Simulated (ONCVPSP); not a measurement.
**Scattering properties, ONCV potential for Ca**

Ca, optimised norm-conserving Vanderbilt (ONCV), made with ONCVPSP 4.0.1 (LDA (Perdew-Wang 92), scalar-relativistic). Core [Ne], reference 3s2 3p6 (charge +2). Waves: 3s: rc 1.95 bohr, ncon 4, nbas 7, qcut 4.9 1/bohr, 2 projectors, debl 2.1 Ha; 3p: rc 2.00 bohr, ncon 5, nbas 9, qcut 6.8 1/bohr, 3 projectors, debl 0.9 Ha; d scattering state at 0.2 Ha: rc 1.70 bohr, ncon 4, nbas 8, qcut 6.6 1/bohr, local. Local part: the d channel. Core correction: Teter function, fcfact 6, rcfact 1.05.

In the s channel the program set the typed energies aside and used -2.281, 0.050 Ha. In the p channel the program set the typed energies aside and used -1.585, 0.250, 1.150 Ha. In the d channel the program set the typed energies aside and used -0.592 Ha.

The phase is arctan(r·R′/R) of the radial function R(r), unwrapped; energies in Ha, scanned from -4 to 5 Ha. A pole is an energy at which the radial function vanishes at the test radius. The pseudo phase is shifted by a multiple of π to meet the all-electron one at the reference energy, and phase errors are pseudo minus all-electron; the curves can meet again beyond the range given. Levels narrower than the energy grid can be missing from the lists of poles.

Task: For each channel, where are the poles, and over which energies does the pseudopotential scatter like the atom?

Result:

```json
{"channel": "s", "radius (bohr)": "1.98", "reference energy (Ha)": "-2.28", "poles, all-electron": "-2.03, 3.60", "poles, pseudo": "-2.03, 4.02", "unbroken range about the reference energy with phases within 0.05 rad": "below 4.8", "phase error 1 Ha above the reference energy (rad)": "+0.001"}
{"channel": "p", "radius (bohr)": "2.03", "reference energy (Ha)": "-1.58", "poles, all-electron": "-1.27, 3.73", "poles, pseudo": "-1.27, 3.73", "unbroken range about the reference energy with phases within 0.05 rad": "the whole range", "phase error 1 Ha above the reference energy (rad)": "+0.000"}
{"channel": "d", "radius (bohr)": "1.73", "reference energy (Ha)": "-0.59", "poles, all-electron": "0.31", "poles, pseudo": "0.43", "unbroken range about the reference energy with phases within 0.05 rad": "below 0.6", "phase error 1 Ha above the reference energy (rad)": "+0.038"}
```

Phases in the d channel:

| E (Ha) | all-electron | pseudo |
| --- | --- | --- |
| -3.98 | 1.278 | 1.287 |
| -3.50 | 1.245 | 1.256 |
| -3.02 | 1.199 | 1.214 |
| -2.54 | 1.129 | 1.149 |
| -2.06 | 1.010 | 1.036 |
| -1.58 | 0.753 | 0.791 |
| -1.10 | 0.039 | 0.078 |
| -0.62 | -0.968 | -0.967 |
| -0.14 | -1.386 | -1.375 |
| 0.34 | -1.581 | -1.547 |
| 0.82 | -1.724 | -1.654 |
| 1.30 | -1.888 | -1.745 |
| 1.78 | -2.181 | -1.844 |
| 2.26 | -2.930 | -1.981 |
| 2.74 | -3.894 | -2.223 |
| 3.22 | -4.282 | -2.743 |
| 3.70 | -4.447 | -3.571 |
| 4.18 | -4.537 | -4.087 |
| 4.66 | -4.597 | -4.320 |

Time and hardware: the ONCVPSP run behind this took 3.3 s of wall time on one thread (processor not recorded).
